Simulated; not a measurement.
The fermium ion Fm78+, configuration [Ar] 3d4.

Method: scalar-relativistic Kohn-Sham, PBEsol, spin-polarised, spherical densities, finite nucleus; open shells are filled with parallel spins first (spin-orbit coupling, left out, can overturn this in heavy ions); Fermi nuclear charge, rms radius 5.89 fm (estimated from 0.836 A^(1/3) + 0.57 fm); computed with a radial shooting solver on a logarithmic mesh with Libxc functionals.

Energy parts (hartree):
total: -27515.9917
kinetic: 34980.1870
electron-nucleus: -65063.9539
Hartree: 2863.0616
exchange-correlation: -295.2864

Orbitals (lengths in bohr, moments of r in powers of bohr; <r^-3> diverges for s and p1/2):
| orbital | occ. | eigenvalue (hartree) | <r^4> | <1/r> | <r^2> | <r^-3> |
|---|---|---|---|---|---|---|
| 1s up | 1 | -5478.246 | 1.239e-07 | 143.7 | 0.0002050 | - |
| 1s down | 1 | -5478.226 | 1.239e-07 | 143.7 | 0.0002050 | - |
| 2s up | 1 | -1247.798 | 0.00001586 | 34.10 | 0.002998 | - |
| 2s down | 1 | -1246.812 | 0.00001582 | 34.13 | 0.002994 | - |
| 2p up | 3 | -1049.729 | 0.00001567 | 27.04 | 0.002803 | 69070 |
| 2p down | 3 | -1048.839 | 0.00001561 | 27.07 | 0.002798 | 69200 |
| 3s up | 1 | -475.6287 | 0.0004783 | 13.02 | 0.01794 | - |
| 3s down | 1 | -474.2961 | 0.0004805 | 13.00 | 0.01798 | - |
| 3p up | 3 | -419.8743 | 0.0005743 | 11.07 | 0.01937 | 19330 |
| 3p down | 3 | -418.6095 | 0.0005775 | 11.05 | 0.01943 | 19240 |
| 3d up | 4 | -383.0736 | 0.0004096 | 10.16 | 0.01568 | 2018 |
| 3d down | 0 | -381.4871 | 0.0004132 | 10.15 | 0.01574 | 2012 |
| 4s up | 0 | -244.8383 | 0.005862 | 6.593 | 0.06515 | - |
| 4s down | 0 | -244.3440 | 0.005896 | 6.580 | 0.06534 | - |
| 4p up | 0 | -223.0471 | 0.007182 | 5.841 | 0.07171 | 7551 |
| 4p down | 0 | -222.5877 | 0.007227 | 5.829 | 0.07194 | 7518 |

The highest occupied level is 3d up at -10424.0 eV. Spin moment in Bohr magnetons: 4. The electron density at the nucleus is 1.356e+07 e/bohr^3 (large components only). Summed over all electrons, <r^2> = 0.2382 bohr^2, which gives a Langevin (diamagnetic) susceptibility term of -0.189 x 10^-6 cm^3/mol.

Cost: the run behind this took 0.14 s of wall time on one thread (processor not recorded).
